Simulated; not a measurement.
Rh(CCH)(CO)4 (C₆HO₄Rh). The state is a singlet with charge 0. Geometry r2SCAN-D4/def2-SVP; atoms count from 1.

```xyz
12

Rh   -0.1098    0.0108    0.5263
C     0.3028   -0.0295   -1.4465
C     0.5527   -0.0541   -2.6417
H     0.7727   -0.0758   -3.6936
C    -0.5042    0.0495    2.4137
O    -0.7378    0.0724    3.5323
C    -1.9571    0.2280   -0.0741
O    -3.0024    0.3511   -0.5196
C     1.0708    1.5684    0.5320
O     1.7726    2.4655    0.4364
C     0.6814   -1.7762    0.5189
O     1.1583   -2.8099    0.4160
```

In the def2 sets Rh takes a core potential; there is no spin–orbit coupling.

Question: Estimate the Mulliken populations from the PBE0/def2-TZVP orbitals of the program.

Answer: 
```tsv
atom	charge (e)	d electrons
Rh1	0.12	7.50
C2	-0.16	–
C3	-0.14	–
H4	0.16	–
C5	0.03	–
O6	-0.05	–
C7	0.06	–
O8	-0.05	–
C9	0.06	–
O10	-0.05	–
C11	0.06	–
O12	-0.05	–
```
Mulliken values and Mayer orders depend strongly on the basis.

Question: And the Mayer bond orders between bonded heavy atoms (over 0.3)?

Answer: Rh1–C2 0.94 (2.02 Å); Rh1–C5 0.93 (1.93 Å); Rh1–C7 0.97 (1.95 Å); Rh1–C9 0.97 (1.95 Å); Rh1–C11 0.97 (1.95 Å); C2–C3 2.46 (1.22 Å); C5–O6 2.34 (1.14 Å); C7–O8 2.35 (1.14 Å); C9–O10 2.35 (1.14 Å); C11–O12 2.35 (1.14 Å).
